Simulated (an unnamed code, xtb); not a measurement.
# Two isomers of C5H7F3O

We compare I, `FC(F)[C@@H]1CO[C@@H](F)C1`, a singlet, with II, `O=CCCCC(F)(F)F`, a singlet. Both are isolated molecules in the gas phase, relaxed with B3LYP-D3(BJ)/def2-SVP; each stands in its lowest conformer found.

Quicker runs give these differences E(II) − E(I): GFN2-xTB +14.7 kcal/mol; HF/STO-3G +19.7 kcal/mol (at GFN2-xTB geometries); r2SCAN-D4/def2-SVP −8.1 kcal/mol (at GFN2-xTB geometries).

Problem. Estimate which is lower in electronic energy at CCSD(T)/def2-SVP + ΔMP2/def2-TZVPP, and by roughly how much.

Solution. The CCSD(T)/def2-SVP + ΔMP2/def2-TZVPP calculation puts structure II lower, by 5.6 kcal/mol.

Level by level:

```csv
level,geometry,E(II) − E(I) (kcal/mol),departure from the last row (kcal/mol),"job, with rough time for the two"
GFN2-xTB,GFN2-xTB,+14.7,+20.2,optimisation
HF/STO-3G,GFN2-xTB,+19.7,+25.2,"single point, 0.5 s"
r2SCAN-D4/def2-SVP,GFN2-xTB,−8.1,−2.6,"single point, 4.6 s"
B3LYP-D3(BJ)/def2-SVP,B3LYP-D3(BJ)/def2-SVP,−9.4,−3.9,"optimisation, 72 s"
HF/def2-SVP,B3LYP-D3(BJ)/def2-SVP,−9.3,−3.7,part of the CCSD(T) run
MP2/def2-SVP,B3LYP-D3(BJ)/def2-SVP,−11.3,−5.7,part of the CCSD(T) run
CCSD(T)/def2-SVP,B3LYP-D3(BJ)/def2-SVP,−10.9,−5.3,single point
CCSD(T)/def2-SVP + ΔMP2/def2-TZVPP,B3LYP-D3(BJ)/def2-SVP,−5.6,,"single point, 3.2 min"
```

As drawn, II has 1 C=O in place of 2 C–O. Structure I has a 5-membered ring, II no ring.

GFN2-xTB, HF/STO-3G put the two in the other order. The largest departure from CCSD(T)/def2-SVP + ΔMP2/def2-TZVPP is that of HF/STO-3G, 25.2 kcal/mol. The last row adds to CCSD(T) the change of the MP2 difference between the two basis sets, here +5.3 kcal/mol, a large step that makes the value less sure.

With thermal terms from frequencies at re-optimised GFN2-xTB minima (ideal gas, soft modes damped towards free rotors, one conformer each, 298.15 K, 1 atm): the zero-point term adds −1.7 kcal/mol; ΔH is −6.6 and ΔG −7.8 kcal/mol.

The correlated steps freeze 9 core orbitals. Mirror images aren't counted in ΔG. Run with the unnamed code, xtb 6.7.1; the last row on 4 threads of Arm Neoverse V1 on a shared host.

Wall time of the runs with 16 atoms in the input: unnamed code (10 runs), 0.24 to 84 s each. They ran on 4 threads of Arm Neoverse V1. The machines were shared, and the unnamed code was a development build.
